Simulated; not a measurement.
Born–Oppenheimer molecular dynamics of AlBFH3Si (7 atoms, charge 0, multiplicity 1). It starts from a relaxed structure.

Level of theory: RHF/cc-pVDZ.

```json
{
  "ensemble": "NVT, Langevin thermostat",
  "time step": "1 fs",
  "steps asked": "150",
  "set temperature": "400 K",
  "friction": "0.02 /fs",
  "seed": "314449"
}
```

Frames 1 fs apart, positions in Å, forces in eV/Å.

Velocities at 30.0 fs (Å/ps):

```
F -2.86 -2.13 -1.61
B 2.97 3.18 -4.41
Al 2.18 2.25 2.37
Si -2.65 0.04 -0.63
H 10.72 -3.41 -28.72
H -1.74 18.79 7.90
H -13.72 28.44 7.19
```

```xyz
7
Properties=species:S:1:pos:R:3:forces:R:3 time_fs=30.0 energy_less_start_eV=0.132 T=216
F -0.987 -2.244 0.894 0.02 -0.19 0.11
B -0.466 -1.127 0.401 0.47 0.49 -0.41
Al 1.378 -0.173 0.017 -1.68 -0.55 0.43
Si -0.996 0.694 0.176 -0.70 0.39 0.35
H 2.775 0.342 -0.213 1.03 0.40 -0.26
H -2.059 1.771 0.100 0.28 -0.44 0.03
H 0.158 1.241 -0.641 0.58 -0.11 -0.25
7
Properties=species:S:1:pos:R:3:forces:R:3 time_fs=31.0 energy_less_start_eV=0.130 T=195
F -0.990 -2.246 0.892 0.15 0.07 0.00
B -0.462 -1.123 0.397 0.34 0.23 -0.29
Al 1.380 -0.170 0.019 -1.46 -0.45 0.36
Si -0.999 0.695 0.175 -0.77 0.61 0.30
H 2.790 0.337 -0.240 0.79 0.32 -0.22
H -2.061 1.785 0.111 0.35 -0.57 0.05
H 0.147 1.269 -0.640 0.59 -0.21 -0.20
7
Properties=species:S:1:pos:R:3:forces:R:3 time_fs=32.0 energy_less_start_eV=0.127 T=176
F -0.992 -2.247 0.891 0.28 0.31 -0.10
B -0.459 -1.119 0.393 0.21 -0.02 -0.19
Al 1.382 -0.168 0.021 -1.15 -0.33 0.27
Si -1.000 0.695 0.175 -0.73 0.76 0.24
H 2.811 0.330 -0.264 0.48 0.22 -0.15
H -2.060 1.794 0.126 0.36 -0.63 0.06
H 0.140 1.293 -0.643 0.55 -0.31 -0.12
7
Properties=species:S:1:pos:R:3:forces:R:3 time_fs=33.0 energy_less_start_eV=0.127 T=206
F -0.994 -2.249 0.888 0.40 0.55 -0.20
B -0.455 -1.115 0.389 0.08 -0.26 -0.09
Al 1.384 -0.166 0.024 -0.79 -0.20 0.15
Si -1.003 0.697 0.174 -0.60 0.82 0.19
H 2.837 0.325 -0.285 0.12 0.10 -0.07
H -2.055 1.799 0.141 0.31 -0.61 0.06
H 0.135 1.312 -0.646 0.49 -0.39 -0.05
7
Properties=species:S:1:pos:R:3:forces:R:3 time_fs=34.0 energy_less_start_eV=0.135 T=220
F -0.997 -2.250 0.884 0.52 0.77 -0.29
B -0.450 -1.110 0.386 -0.06 -0.51 0.01
Al 1.387 -0.163 0.026 -0.46 -0.08 0.04
Si -1.005 0.698 0.172 -0.44 0.81 0.16
H 2.864 0.322 -0.308 -0.23 -0.01 0.03
H -2.048 1.800 0.153 0.22 -0.55 0.05
H 0.133 1.324 -0.649 0.46 -0.44 0.00
7
Properties=species:S:1:pos:R:3:forces:R:3 time_fs=35.0 energy_less_start_eV=0.150 T=216
F -1.000 -2.251 0.878 0.63 0.97 -0.36
B -0.446 -1.105 0.383 -0.18 -0.75 0.10
Al 1.392 -0.160 0.028 -0.22 0.01 -0.06
Si -1.007 0.699 0.170 -0.29 0.79 0.14
H 2.886 0.325 -0.334 -0.50 -0.09 0.11
H -2.043 1.799 0.164 0.14 -0.48 0.04
H 0.133 1.328 -0.652 0.42 -0.45 0.03
7
Properties=species:S:1:pos:R:3:forces:R:3 time_fs=36.0 energy_less_start_eV=0.167 T=246
F -1.003 -2.252 0.873 0.73 1.15 -0.42
B -0.442 -1.099 0.381 -0.27 -0.98 0.18
Al 1.396 -0.157 0.030 -0.04 0.07 -0.16
Si -1.010 0.700 0.166 -0.05 0.69 0.11
H 2.904 0.327 -0.360 -0.70 -0.15 0.20
H -2.036 1.791 0.176 -0.01 -0.33 0.02
H 0.137 1.328 -0.657 0.35 -0.44 0.08
7
Properties=species:S:1:pos:R:3:forces:R:3 time_fs=37.0 energy_less_start_eV=0.187 T=237
F -1.004 -2.253 0.869 0.82 1.34 -0.47
B -0.439 -1.094 0.379 -0.35 -1.21 0.26
Al 1.401 -0.153 0.032 0.07 0.10 -0.25
Si -1.013 0.702 0.162 0.27 0.50 0.08
H 2.920 0.325 -0.383 -0.85 -0.19 0.27
H -2.028 1.780 0.191 -0.21 -0.10 -0.01
H 0.143 1.323 -0.665 0.25 -0.43 0.13
7
Properties=species:S:1:pos:R:3:forces:R:3 time_fs=38.0 energy_less_start_eV=0.203 T=166
F -1.004 -2.256 0.864 0.89 1.48 -0.51
B -0.436 -1.089 0.378 -0.40 -1.38 0.31
Al 1.405 -0.149 0.035 0.06 0.08 -0.30
Si -1.015 0.703 0.158 0.55 0.30 0.06
H 2.925 0.318 -0.402 -0.88 -0.19 0.31
H -2.023 1.769 0.205 -0.37 0.11 -0.03
H 0.151 1.313 -0.673 0.16 -0.39 0.17
7
Properties=species:S:1:pos:R:3:forces:R:3 time_fs=39.0 energy_less_start_eV=0.206 T=180
F -1.004 -2.257 0.861 0.92 1.55 -0.53
B -0.434 -1.088 0.378 -0.41 -1.46 0.34
Al 1.409 -0.145 0.037 -0.10 0.01 -0.31
Si -1.017 0.703 0.155 0.81 0.08 0.05
H 2.918 0.311 -0.414 -0.77 -0.15 0.30
H -2.020 1.755 0.221 -0.52 0.31 -0.05
H 0.160 1.301 -0.678 0.07 -0.34 0.19
7
Properties=species:S:1:pos:R:3:forces:R:3 time_fs=40.0 energy_less_start_eV=0.203 T=191
F -1.004 -2.260 0.857 0.93 1.58 -0.52
B -0.433 -1.088 0.377 -0.38 -1.47 0.34
Al 1.414 -0.140 0.040 -0.37 -0.11 -0.26
Si -1.019 0.703 0.153 1.04 -0.16 0.06
H 2.902 0.303 -0.421 -0.55 -0.07 0.26
H -2.021 1.741 0.240 -0.63 0.50 -0.07
H 0.170 1.284 -0.682 -0.03 -0.27 0.20
7
Properties=species:S:1:pos:R:3:forces:R:3 time_fs=41.0 energy_less_start_eV=0.197 T=160
F -1.003 -2.261 0.853 0.91 1.56 -0.50
B -0.432 -1.089 0.377 -0.36 -1.43 0.33
Al 1.418 -0.136 0.042 -0.71 -0.24 -0.18
Si -1.021 0.704 0.151 1.13 -0.31 0.10
H 2.882 0.294 -0.422 -0.26 0.02 0.19
H -2.026 1.734 0.257 -0.63 0.56 -0.10
H 0.176 1.261 -0.688 -0.08 -0.15 0.18
```

Of the whole run (150 fs, mean temperature of the second half 503 K): The mean temperature of the second half is 26 % above the set value. A run of 0.15 ps of so small a system gives no equilibrium averages.

Time of the run: 2.2 min on 1 thread of Intel(R) Xeon(R) 6975P-C (Granite Rapids), with other jobs on the host, peak memory 0.15 GiB.
